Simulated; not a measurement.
Input:
A basis named .json is the Basis Set Exchange file of that set.

Input:
```yaml
crystal:
  periodic: [false, false, false]
  atoms:
    - {symbol: Ca, position_ang: [-0.28121009, -0.09863860, -0.75686038]}
    - {symbol: O, position_ang: [-0.33280527, -0.05175931, 1.22314709]}
    - {symbol: O, position_ang: [1.03583051, 0.29835580, 0.66900385]}
basis:
  gaussian:
    orbitals: def2-QZVPPD.json
magnetization: {spin_polarized: false}
correlation: {method: ccsd_t, electrons: outside_noble_gas}
```

Predict the final energy.

-827.04126 Eh (CCSD(T)/def2-QZVPPD). The basis has 202 functions.
